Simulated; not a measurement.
The numbers below are computed, except where a source is named.
Kinetic energies: the exact non-interacting value of the Kohn-Sham orbitals and orbital-free approximations, in hartree. Species: Hg [Hg]; Pb3+ [Xe] 4f14 5d10 6s1. Code: a radial shooting solver on a logarithmic mesh with Libxc functionals. Model: non-relativistic Kohn-Sham, exchange-only PBE, spin-polarised, spherical densities, point nucleus. Every spin shell is full or empty, so the densities are truly spherical. Functionals are evaluated on that one density, not self-consistently.

| functional | Hg | Pb3+ |
|---|---|---|
| exact | 18407.8 | 19521.0 |
| Thomas-Fermi | 17557 | 18628 |
| von Weizsacker | 6516.9 | 6854.4 |
| TF + vW/5 | 18861 | 19999 |
| LC94 | 18411 | 19526 |
| APBEK | 18416 | 19531 |
| Thakkar | 18264 | 19368 |
| PG1 | 20690 | 21921 |
| DePristo-Kress | 18371 | 19483 |

Cost: of two timed runs behind this, the shorter needed 0.42 s of wall time and the longer 0.43 s, on one thread (processor not recorded).
